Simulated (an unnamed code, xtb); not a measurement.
Final energies of GeH3(iBu) (drawn as CC(C)[CH2][GeH3]), multiplicity 1 in kcal/mol relative to the start "positions of Ge1 and C2 exchanged", each level at its own relaxed geometry (xtb for GFN2-xTB, else the unnamed code in def2-TZVP; the unnamed code runs restricted). A few starts can't show that the lowest structure is among them.

The structure taken as zero, at PBE0/def2-TZVP:

```xyz
17

Ge     0.8085     0.0137     1.1745
C      2.0840     0.8542    -0.0510
C     -0.8887    -0.4300     0.2674
C     -0.6725    -1.4452    -0.8477
C     -1.5890     0.8233    -0.2420
H      3.0106     1.0874     0.4754
H      2.3196     0.1857    -0.8806
H      1.6762     1.7818    -0.4555
H      0.5229     0.9745     2.3509
H      1.4319    -1.2776     1.7515
H     -1.5147    -0.8895     1.0409
H     -0.0329    -1.0398    -1.6381
H     -1.6243    -1.7206    -1.3152
H     -0.2058    -2.3638    -0.4827
H     -0.9922     1.3313    -1.0061
H     -1.7817     1.5414     0.5593
H     -2.5520     0.5733    -0.7011
```
Charge 0, spin multiplicity 1.

```
start                                       ends at PBE0 as  GFN2-xTB  PBE  PBE0
---------------------------------  ------------------------  --------  ---  ----
positions of Ge1 and C2 exchanged  [CH3][GeH2][CH](C)C (Cs)       0.0  0.0   0.0
all coordinates scaled by 0.88              same bonds (Cs)      -6.2  6.3     ?
```

**Question.** Estimate the withheld PBE0 energies.

**Answer.** 
- all coordinates scaled by 0.88, PBE0: 5.9
